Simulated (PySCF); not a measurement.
## Simulated absorption spectrum

Compound: C7H12.
SMILES with atom numbers: `[CH3:1][C:2]1=[CH:3][CH2:4][CH2:5][CH2:6][CH2:7]1` (hydrogens: H8, H9, H10 on C1; H11 on C3; H12, H13 on C4; H14, H15 on C5; H16, H17 on C6; H18, H19 on C7)

The calculation used TDDFT PBE0/def2-SVPD, vertical, gas phase, core orbitals frozen in the response (PySCF). One conformer (not necessarily the lowest) at the GFN2-xTB geometry, without solvent, vibrations or thermal averaging.

Broadening: Gaussians 0.25 eV wide at half height, area fixed by f = 4.319×10⁻⁹ ∫ε dν̃. The width is an assumption, not a result. The curve ends short of the highest state used, and states not computed would add to its high-energy end.

| λ (nm) | ε (L mol⁻¹ cm⁻¹) |
| --- | --- |
| 176.9 | 9370 |
| 177.5 | 10371 |
| 178.1 | 11582 |
| 178.8 | 13120 |
| 179.4 | 14404 |
| 180.1 | 15664 |
| 180.7 | 16387 |
| 181.3 | 16662 |
| 182.0 | 16328 |
| 182.6 | 15474 |
| 183.2 | 14157 |
| 183.9 | 12189 |
| 184.5 | 10300 |
| 185.1 | 8384 |
| 185.8 | 6290 |
| 186.4 | 4721 |
| 187.0 | 3415 |
| 187.7 | 2236 |
| 188.3 | 1499 |
| 188.9 | 974 |
| 189.6 | 576 |
| 190.2 | 372 |
| 190.9 | 250 |
| 191.5 | 218 |
| 192.1 | 238 |
| 192.8 | 315 |
| 193.4 | 421 |
| 194.0 | 560 |
| 194.7 | 756 |
| 195.3 | 945 |
| 195.9 | 1143 |
| 196.6 | 1366 |
| 197.2 | 1535 |
| 197.8 | 1669 |
| 198.5 | 1766 |
| 199.1 | 1790 |
| 199.7 | 1760 |
| 200.4 | 1659 |
| 201.0 | 1527 |
| 201.7 | 1335 |
| 202.3 | 1153 |
| 202.9 | 969 |
| 203.6 | 763 |
| 204.2 | 603 |
| 204.8 | 465 |
| 205.5 | 331 |
| 206.1 | 241 |
| 206.7 | 171 |
| 207.4 | 111 |
| 208.0 | 75 |
| 208.6 | 49 |
| 209.3 | 29 |
| 209.9 | 18 |
| 210.5 | 11 |
| 211.2 | 6 |
| 211.8 | 4 |

Task: Where are the band maxima, and which computed states make them?

Result: 199 nm (6.23 eV), ε about 1800, made up of S1 (100%); 181 nm (6.84 eV), ε about 17000, made up of S2 (81%) and S3 (19%) (ε in L mol⁻¹ cm⁻¹; maxima over ε = 5, shares over 10%). The states used: S1 6.23 eV (f 0.017); S2 6.81 eV (f 0.129); S3 6.95 eV (f 0.053); S4 7.18 eV (f 0.069); S5 7.39 eV (f 0.065); S6 7.61 eV (f 0.0066).

Task: Coming from long wavelengths, where does ε first pass 100 L mol⁻¹ cm⁻¹?

Result: At about 208 nm (5.97 eV), 0.25 eV below S1.

Task: On this curve, what absorbance would a 10⁻³ mol/L sample give at 193 nm over a 1 cm path?

Result: 193 nm is 6.424 eV, where ε is about 350 L mol⁻¹ cm⁻¹, so A = ε c l ≈ 0.35 (Beer–Lambert, with the gas-phase spectrum and the assumed width).

Task: What would ε be at 6.84 eV, the highest of these maxima, with half the width (0.125 eV)?

Result: About 24800 L mol⁻¹ cm⁻¹ against 16700, a factor of about 1.5; a lone state at its own centre would give exactly 2.

The run took 46 s on one thread of an Intel Xeon Platinum 8488C (shared host), and the process peaked at 0.97 GiB of memory.
